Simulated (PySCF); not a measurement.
Ligand exchange on a metal centre used in film growth or etching (Zn CH3-OCH3). All species are isolated molecules in the gas phase. One relaxed conformer stands for each flexible species; it need not be the lowest.

These are B3LYP-D3(BJ)/def2-TZVP // PBE-D3(BJ)/def2-SVP run with PySCF 2.14.0 values and carry that method's errors. All candidates: neutral, multiplicity 1. B3LYP has the VWN-RPA correlation part, as in Gaussian. 

The HOMO comes out as -6.95 eV and the LUMO is -0.10 eV. The HOMO–LUMO gap is 6.85 eV.

### Question
Which member has these values?
(A) [Zn(CH3)2]
(B) [Zn(OCH3)2]
(C) [Zn(CH3)(OCH3)]

### Answer
A, [Zn(CH3)2]. The others give [Zn(OCH3)2]: -7.09 eV, -1.51 eV, 5.58 eV; [Zn(CH3)(OCH3)]: -6.89 eV, -0.64 eV, 6.25 eV
